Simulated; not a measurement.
Values are calculated unless marked as measured or tabulated.
All-electron atom: Tl22+ in [Kr] 4d9 4f14 (not the ground configuration).

Level of theory: Dirac Kohn-Sham, LDA (Slater exchange, Perdew-Wang correlation), spin-unpolarised, spherical densities, finite nucleus; open shells fill j = l - 1/2 first; Fermi nuclear charge, rms radius 5.4759 fm (a radial shooting solver on a logarithmic mesh with Libxc functionals).

Energy parts (hartree):
total: -20066.4506
kinetic: 23245.3912
electron-nucleus: -49452.7393
Hartree: 6490.0710
exchange-correlation: -349.1735

Orbitals (lengths in bohr, moments of r in powers of bohr):
orbital  occ.  eigenvalue (hartree)      <r>
1s1/2       2             -3158.718  0.01633
2s1/2       2             -579.3765  0.06809
2p1/2       2             -557.4731  0.05588
2p3/2       4             -481.5827  0.06467
3s1/2       2             -153.7372   0.1769
3p1/2       2             -143.7887   0.1672
3p3/2       4             -126.8710   0.1833
3d3/2       4             -110.3372   0.1592
3d5/2       6             -106.7109   0.1640
4s1/2       2             -49.62270   0.3884
4p1/2       2             -45.30328   0.3890
4p3/2       4             -41.08338   0.4215
4d3/2       4             -33.97882   0.4233
4d5/2       5             -33.17288   0.4332
4f5/2       6             -23.92570   0.4323
4f7/2       8             -23.73486   0.4371

The highest occupied level is 4f7/2 at -645.86 eV. The density falls to 0.001 e/bohr^3 at r = 1.41 bohr.

Run time: the run behind this took 0.13 s of wall time on one thread (processor not recorded).
